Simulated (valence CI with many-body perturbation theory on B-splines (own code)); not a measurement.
E1 transitions of Lr⁷⁰⁺

Computed by valence CI with perturbative core correlation (CI+MBPT): five valence electrons over a frozen Dirac-Fock core [Ar] 3d10, radial functions for each j: 9 s, 9 p, 8 d, 6 f, 3 g, 1 h, with the one-electron correlation potential Σ1 (screened to all orders), the two-electron term Σ2, the three-electron term Σ3, Breit, model QED; selected single and double excitations, second order for the rest (own B-spline code, finite nucleus).

The last digits are not significant, and no measured levels were compared; by estimate large intervals hold to a few tenths of a per cent, small ones and those within an open d or f shell to about a per cent. Among the levels kept, up to 550 cm⁻¹ of a level comes from second order outside the variational space, and about a tenth of that is noise between levels of different J, which matters for small intervals.

Lines 151 to 200 of 228 in falling wavelength, among levels below 1264.2 eV, chosen from the strongest by gf and those to the six lowest levels. Wavelengths and rates use the calculated energies. Electric multipoles are in the length gauge, E1 and E2 with the static RPA response of the core. Weak lines are less certain than strong ones. Lines between different terms over intervals too small for the method are left out, as are lines whose strength nearly cancels. Where a level lies close to another of its J and parity, the split of strength between their lines is uncertain. The highest levels of a list are the least certain.

Levels are named by their leading jj configuration (3d3/2^4 stands for four electrons in 3d with j = 3/2), which in mixed levels can hold well under half, so a name can repeat and another be missing. Letters in brackets count levels of one name in rising energy.

| λ vac (nm) | Upper | Lower | A (s⁻¹) | log gf | Branch % |
| --- | --- | --- | --- | --- | --- |
| 3.015 | (4s^2 4p1/2 4p3/2 4f5/2) J=7/2 [b] | (4s^2 4p1/2 4p3/2 4d3/2) J=5/2 [a] | 2.14e+11 | -0.63 | 2.1 |
| 3.015 | (4s^2 4p1/2 4p3/2 4f5/2) J=3/2 [a] | (4s^2 4p1/2 4p3/2 4d3/2) J=1/2 [a] | 9.54e+11 | -0.28 | 67.2 |
| 3.015 | (4s^2 4p1/2 4p3/2 4f5/2) J=3/2 [a] | (4s^2 4p1/2 4p3/2 4d3/2) J=3/2 [a] | 1.21e+11 | -1.18 | 8.5 |
| 3.008 | (4s^2 4p1/2 4p3/2 4f5/2) J=5/2 [b] | (4s^2 4p1/2 4p3/2 4d3/2) J=3/2 [a] | 1.81e+11 | -0.83 | 1.5 |
| 2.997 | (4s^2 4p1/2 4p3/2 4f5/2) J=5/2 [b] | (4s^2 4p1/2 4p3/2 4d3/2) J=5/2 [a] | 1.59e+11 | -0.89 | 1.3 |
| 2.989 | (4s 4p1/2^2 4p3/2 4d5/2) J=3/2 [b] | (4s 4p1/2^2 4p3/2^2) J=5/2 | 6.01e+10 | -1.49 | 0.8 |
| 2.973 | (4s^2 4p1/2 4p3/2 4f5/2) J=9/2 | (4s^2 4p1/2 4p3/2 4d3/2) J=7/2 | 2.30e+12 | 0.48 | 99.8 |
| 2.962 | (4s^2 4p1/2 4p3/2 4f5/2) J=5/2 [c] | (4s^2 4p1/2 4p3/2 4d3/2) J=7/2 | 2.76e+10 | -1.66 | 0.2 |
| 2.961 | (4s 4p1/2^2 4p3/2 4d5/2) J=5/2 [b] | (4s 4p1/2^2 4p3/2^2) J=5/2 | 9.16e+10 | -1.14 | 1.2 |
| 2.935 | (4s^2 4p1/2 4d3/2 4d5/2) J=3/2 [b] | (4s^2 4p1/2 4p3/2 4d3/2) J=3/2 [a] | 7.24e+10 | -1.43 | 0.4 |
| 2.900 | (4s^2 4p1/2 4p3/2 4f5/2) J=5/2 [c] | (4s^2 4p1/2 4p3/2 4d3/2) J=5/2 [a] | 1.07e+11 | -1.09 | 0.8 |
| 2.897 | (4s^2 4p1/2 4p3/2 4f5/2) J=3/2 [b] | (4s^2 4p1/2 4p3/2 4d3/2) J=3/2 [a] | 1.18e+11 | -1.23 | 1.2 |
| 2.699 | (4s^2 4p1/2 4p3/2 4f5/2) J=5/2 [a] | (4s 4p1/2^2 4p3/2^2) J=3/2 | 5.24e+10 | -1.46 | 2.3 |
| 2.600 | (4s^2 4p1/2 4p3/2 4f5/2) J=5/2 [c] | (4s 4p1/2^2 4p3/2^2) J=3/2 | 5.22e+10 | -1.50 | 0.4 |
| 1.973 | (4s 4p1/2^2 4p3/2 4d3/2) J=5/2 [a] | (4s^2 4p1/2^2 4d5/2) J=5/2 | 9.57e+08 | -3.47 | 0.6 |
| 1.970 | (4s 4p1/2^2 4p3/2 4d3/2) J=3/2 [a] | (4s^2 4p1/2^2 4d5/2) J=5/2 | 1.00e+08 | -4.63 | 0.0 |
| 1.946 | (4s 4p1/2^2 4p3/2 4d3/2) J=7/2 | (4s^2 4p1/2^2 4d5/2) J=5/2 | 7.55e+10 | -1.46 | 46.7 |
| 1.902 | (4s 4p1/2^2 4p3/2 4d3/2) J=3/2 [b] | (4s^2 4p1/2^2 4d5/2) J=5/2 | 1.00e+10 | -2.66 | 0.2 |
| 1.880 | (4s 4p1/2^2 4p3/2 4d3/2) J=5/2 [b] | (4s^2 4p1/2^2 4d5/2) J=5/2 | 7.57e+09 | -2.62 | 0.1 |
| 1.737 | (4s^2 4p1/2 4d3/2^2) J=5/2 | (4s^2 4p1/2^2 4d5/2) J=5/2 | 1.03e+08 | -4.55 | 0.0 |
| 1.652 | (4s^2 4p1/2 4d3/2^2) J=3/2 | (4s^2 4p1/2^2 4d5/2) J=5/2 | 4.87e+10 | -2.10 | 0.1 |
| 1.647 | (4s 4p1/2^2 4p3/2 4d3/2) J=5/2 [a] | (4s^2 4p1/2^2 4d3/2) J=3/2 | 4.43e+10 | -1.97 | 27.9 |
| 1.645 | (4s 4p1/2^2 4p3/2 4d5/2) J=5/2 [a] | (4s^2 4p1/2^2 4d5/2) J=5/2 | 1.39e+12 | -0.47 | 58.2 |
| 1.645 | (4s 4p1/2^2 4p3/2 4d3/2) J=3/2 [a] | (4s^2 4p1/2^2 4d3/2) J=3/2 | 3.39e+11 | -1.26 | 67.6 |
| 1.644 | (4s 4p1/2^2 4p3/2 4d3/2) J=1/2 [a] | (4s^2 4p1/2^2 4d3/2) J=3/2 | 1.17e+10 | -3.02 | 9.8 |
| 1.640 | (4s 4p1/2^2 4p3/2^2) J=5/2 | (4s^2 4p1/2^2 4p3/2) J=3/2 | 2.07e+12 | -0.30 | 96.8 |
| 1.629 | (4s 4p1/2^2 4p3/2 4d5/2) J=7/2 [a] | (4s^2 4p1/2^2 4d5/2) J=5/2 | 4.40e+11 | -0.85 | 23.6 |
| 1.623 | (4s 4p1/2^2 4p3/2 4d5/2) J=3/2 [a] | (4s^2 4p1/2^2 4d5/2) J=5/2 | 8.75e+11 | -0.86 | 26.4 |
| 1.607 | (4s 4p1/2^2 4p3/2 4d5/2) J=7/2 [b] | (4s^2 4p1/2^2 4d5/2) J=5/2 | 6.54e+12 | 0.31 | 86.3 |
| 1.598 | (4s^2 4p3/2^3) J=3/2 | (4s^2 4p1/2^2 4d5/2) J=5/2 | 9.58e+09 | -2.83 | 26.3 |
| 1.597 | (4s 4p1/2^2 4p3/2 4d3/2) J=3/2 [b] | (4s^2 4p1/2^2 4d3/2) J=3/2 | 5.13e+12 | -0.11 | 95.9 |
| 1.588 | (4s 4p1/2^2 4p3/2^2) J=1/2 | (4s^2 4p1/2^2 4p3/2) J=3/2 | 5.18e+12 | -0.41 | 98.3 |
| 1.585 | (4s 4p1/2^2 4p3/2^2) J=3/2 | (4s^2 4p1/2^2 4p3/2) J=3/2 | 9.57e+12 | 0.16 | 98.6 |
| 1.582 | (4s 4p1/2^2 4p3/2 4d5/2) J=3/2 [b] | (4s^2 4p1/2^2 4d5/2) J=5/2 | 6.09e+12 | -0.04 | 80.7 |
| 1.582 | (4s 4p1/2^2 4p3/2 4d3/2) J=5/2 [b] | (4s^2 4p1/2^2 4d3/2) J=3/2 | 1.05e+13 | 0.37 | 98.5 |
| 1.579 | (4s 4p1/2^2 4p3/2 4d3/2) J=1/2 [b] | (4s^2 4p1/2^2 4d3/2) J=3/2 | 8.48e+12 | -0.20 | 97.6 |
| 1.574 | (4s 4p1/2^2 4p3/2 4d5/2) J=5/2 [b] | (4s^2 4p1/2^2 4d5/2) J=5/2 | 5.31e+12 | 0.07 | 68.5 |
| 1.496 | (4s^2 4p1/2 4d3/2 4d5/2) J=7/2 | (4s^2 4p1/2^2 4d5/2) J=5/2 | 6.03e+08 | -3.79 | 0.1 |
| 1.491 | (4s^2 4p1/2 4d3/2 4d5/2) J=5/2 | (4s^2 4p1/2^2 4d5/2) J=5/2 | 4.69e+11 | -1.03 | 29.5 |
| 1.491 | (4s^2 4p1/2 4p3/2 4d3/2) J=5/2 [a] | (4s^2 4p1/2^2 4p3/2) J=3/2 | 8.78e+09 | -2.76 | 19.3 |
| 1.488 | (4s^2 4p1/2 4p3/2 4d3/2) J=3/2 [a] | (4s^2 4p1/2^2 4p3/2) J=3/2 | 9.02e+11 | -0.92 | 92.2 |
| 1.488 | (4s^2 4p1/2 4p3/2 4d3/2) J=1/2 [a] | (4s^2 4p1/2^2 4p3/2) J=3/2 | 2.54e+09 | -3.77 | 5.7 |
| 1.483 | (4s^2 4p1/2 4d3/2 4d5/2) J=3/2 [a] | (4s^2 4p1/2^2 4d5/2) J=5/2 | 1.89e+11 | -1.60 | 10.9 |
| 1.479 | (4s^2 4p1/2 4d3/2^2) J=5/2 | (4s^2 4p1/2^2 4d3/2) J=3/2 | 7.57e+12 | 0.17 | 98.7 |
| 1.451 | (4s^2 4p1/2 4p3/2 4f5/2) J=5/2 [a] | (4s^2 4p1/2^2 4d5/2) J=5/2 | 8.83e+11 | -0.78 | 39.1 |
| 1.451 | (4s^2 4p1/2 4p3/2 4f5/2) J=7/2 [a] | (4s^2 4p1/2^2 4d5/2) J=5/2 | 3.50e+12 | -0.05 | 70.7 |
| 1.449 | (4s^2 4p1/2 4p3/2 4f5/2) J=7/2 [b] | (4s^2 4p1/2^2 4d5/2) J=5/2 | 1.00e+13 | 0.40 | 96.5 |
| 1.446 | (4s^2 4p1/2 4p3/2 4f5/2) J=3/2 [a] | (4s^2 4p1/2^2 4d5/2) J=5/2 | 2.70e+11 | -1.47 | 19.0 |
| 1.444 | (4s^2 4p1/2 4p3/2 4f5/2) J=5/2 [b] | (4s^2 4p1/2^2 4d5/2) J=5/2 | 1.15e+13 | 0.33 | 93.5 |
| 1.434 | (4s^2 4p1/2 4p3/2 4d3/2) J=5/2 [b] | (4s^2 4p1/2^2 4p3/2) J=3/2 | 1.91e+13 | 0.55 | 99.9 |

Q: How does gf follow from A for the line at 1.970 nm?

A: gf = 1.4992 × (2J+1)_upper × A / σ², with σ = 5074995 cm⁻¹ and 2J+1 = 4: gf = 2.33e-05.

Time and hardware: the run behind this took 3.9 min of wall time on one thread of Arm Neoverse V1. The host was shared, so the time is rough.
